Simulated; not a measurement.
Species: Es IV. Configuration: [Rn] 5f9 7p1 (not the ground configuration).

Calculated with a radial shooting solver on a logarithmic mesh with Libxc functionals: Dirac Kohn-Sham, revPBE, spin-unpolarised, spherical densities, finite nucleus; open shells fill j = l - 1/2 first; Fermi nuclear charge, rms radius 5.85 fm (estimated from 0.836 A^(1/3) + 0.57 fm).

Energy parts (hartree):
| part | energy |
|---|---|
| total | -33968.0821 |
| kinetic | 43413.7139 |
| electron-nucleus | -89237.9748 |
| Hartree | 12405.3526 |
| exchange-correlation | -549.1738 |

Orbitals (lengths in bohr, moments of r in powers of bohr; <r^-3> diverges for s and p1/2):
orbital  occ.  eigenvalue (hartree)       <r^4>      <r>  <r^-3>  small-component weight
1s1/2       2             -5094.476   1.315e-07  0.01220       -                1.51e-01
2s1/2       2             -980.1652  0.00001713  0.05032       -                3.62e-02
2p1/2       2             -948.9913   9.524e-06  0.04025       -                3.65e-02
2p3/2       4             -745.0847  0.00002060  0.05148   46280                2.98e-02
3s1/2       2             -254.1335   0.0006080   0.1315       -                1.26e-02
3p1/2       2             -239.5723   0.0005068   0.1229       -                1.26e-02
3p3/2       4             -191.6936   0.0008867   0.1430   11860                1.06e-02
3d3/2       4             -168.7133   0.0005502   0.1227    2127                1.05e-02
3d5/2       6             -159.4419   0.0006422   0.1285    1562                1.00e-02
4s1/2       2             -68.44292     0.01189   0.2839       -                4.70e-03
4p1/2       2             -61.66586     0.01185   0.2808       -                4.60e-03
4p3/2       4             -48.72768     0.01946   0.3193    3261                3.84e-03
4d3/2       4             -38.00156     0.01956   0.3132   557.6                3.63e-03
4d5/2       6             -35.69119     0.02230   0.3243   397.4                3.45e-03
4f5/2       6             -21.56077     0.02104   0.3075   102.5                3.11e-03
4f7/2       8             -20.92315     0.02239   0.3128   94.97                3.04e-03
5s1/2       2             -16.72624      0.1956   0.5785       -                1.62e-03
5p1/2       2             -13.93888      0.2262   0.5961       -                1.52e-03
5p3/2       4             -10.61561      0.3750   0.6764   833.3                1.24e-03
5d3/2       4              -6.52154      0.5773   0.7399   122.2                1.02e-03
5d5/2       6              -6.02562      0.6683   0.7671   85.52                9.60e-04
6s1/2       2              -3.42078       4.336    1.252       -                4.10e-04
6p1/2       2              -2.56192       6.523    1.375       -                3.38e-04
6p3/2       4              -1.98787       11.99    1.600   137.3                2.50e-04
5f5/2       6              -1.54446       3.240    1.046   12.43                5.39e-04
5f7/2       3              -1.47075       3.626    1.072   11.23                5.16e-04
7p1/2       1              -0.77056       209.6    3.314       -                6.37e-05
7p3/2       0              -0.67549       332.9    3.736   24.17                5.22e-05

The highest occupied level is 7p1/2 at -20.968 eV. Summed over all electrons, <r^2> = 57.39 bohr^2, which gives a Langevin (diamagnetic) susceptibility term of -45.5 x 10^-6 cm^3/mol. The electron density at the nucleus is 1.121e+07 e/bohr^3.

Cost: the calculation behind this took 0.27 s (wall time) on one thread (processor not recorded).
